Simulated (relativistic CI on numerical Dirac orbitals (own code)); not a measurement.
**Electric-dipole lines of Fl82+**

Computed by Dirac-Coulomb-Breit CI, orbitals from a KLI potential per configuration, model QED (radiative potential, 1s self-energy scaled to tabulated hydrogen-like ionisation energies up to Z = 110 and extrapolated), unscaled Slater integrals (own radial code, finite nucleus).

Configuration list (outside the closed core [Ar] 3d10): 4s²4p², 4s²4p4d, 4s4p³, 4s²4d², 4s²4p4f, 4p⁴, 4s4p²4d, 4s²4f², 4s4p²4f, 4s²4d4f, 4p²4d², 4s4p4d², 4p²4f², 4p³4d, 4s4p4d4f, 4p³4f, 4s²4d5s, 4s²4p5s, 4s4p4f², 4s²4f5s, 4s²4p5p, 4p²4d4f, 4s4p4d5s, 4p³5s, 4s²4p5d, 4s4p²5s, 4s4p4f5s, 4s²4p5f, 4s²4p5g, 4s²5s², 4p²4d5s, 4s4p²5p, 4s²4p6s, 4p²4f5s, 4s4p²5d, 4s²4p6p. Levels of other configurations are missing.

```tsv
λ vac (Å)	Lower	Upper	A (s⁻¹)	gf	Branching (%)
8.8007	4s²4p4d ³F°2 [6]	4s²4d² ³F2 [54]	5.00e+13	2.90e+00	44.3
8.8764	4s4p²4d ³D2 [11]	4s4p4d² ³D°2 [89]	8.31e+13	4.91e+00	88.4
8.8788	4s²4p² ³P0 [1]	4s²4p4d ³D°1 [7]	7.58e+13	2.69e+00	99.9
8.8936	4s²4p² ³P1 [2]	4s²4p4d ³P°1 [33]	5.00e+13	1.78e+00	87.8
8.9057	4s4p³ ¹P°1 [5]	4s4p²4d ³F2 [52]	4.21e+13	2.50e+00	44.9
8.9141	4s4p³ ³P°2 [4]	4s4p²4d ³F3 [50]	2.86e+13	2.38e+00	58.1
8.9180	4s4p³ ¹P°1 [5]	4s4p²4d ³D1 [51]	7.26e+13	2.60e+00	75.4
8.9209	4s4p³ ³P°2 [4]	4s4p²4d ³D2 [48]	5.80e+13	3.46e+00	93.0
8.9362	4s4p²4f ³F°4 [22]	4s4p4d4f ³G5 [231]	6.03e+13	7.95e+00	98.7
8.9366	4s²4p4f ³G4 [17]	4s²4d4f ³H°5 [163]	4.94e+13	6.50e+00	98.4
8.9503	4s²4p² ¹D2 [3]	4s²4p4d ³F°3 [31]	4.31e+13	3.62e+00	99.9
8.9629	4s²4p² ¹D2 [3]	4s²4p4d ³D°2 [30]	4.10e+13	2.47e+00	60.3
8.9694	4s4p²4f ³F°4 [22]	4s4p4d4f ³F4 [229]	5.58e+13	6.05e+00	97.3
8.9758	4s4p²4f ³F°3 [19]	4s4p4d4f ³G4 [207]	6.33e+13	6.88e+00	98.2
8.9889	4s²4p4f ³G3 [14]	4s²4d4f ³H°4 [153]	5.49e+13	5.99e+00	99.4
9.0330	4s²4p4d ³F°3 [9]	4s²4d² ¹G4 [78]	3.19e+13	3.51e+00	99.5
9.0429	4s²4p4d ³D°1 [7]	4s²4d² ³F2 [54]	6.26e+13	3.83e+00	55.5
9.5525	4s²4p² ¹D2 [3]	4s4p³ ¹D°2 [28]	4.13e+13	2.83e+00	98.7
9.5888	4s²4p4d ³D°1 [7]	4s4p²4d ³F2 [52]	4.23e+13	2.92e+00	45.1
9.6520	4s²4p4d ³P°2 [8]	4s4p²4d ³D3 [64]	3.61e+13	3.53e+00	93.4
```

Terms are leading LS components. Brackets give the number of a level in order of energy, since labels repeat. The list gives strong lines, with weight on those to low levels, without lines whose two gauges differ by over a factor of 2.5, among the lowest 400 of 1701 levels, so that lines to higher ones, which can be the strongest, are missing. Levels whose partners in the same complex of configurations lie outside the list can be far off, and so can their lines. Rates are taken at the computed energies, electric ones in the length gauge.

At this charge energies of transitions that change n are usually good to better than 1 %, and those within a shell (Δn = 0) to a few per cent.

(1) From the table, what is the radiative lifetime of 4s²4d² ³F2?

Answers

(1) The listed rates from this level add up to about 1.13e+14 s⁻¹, 100 % of its decay; with all channels τ = 8.87e-15 s.

LS names give the leading component of a level, which can be under half, so a name can repeat, a term be missing and a line seem to break the LS rules.

The run behind this took 5.2 s of wall time on one thread (processor not recorded).
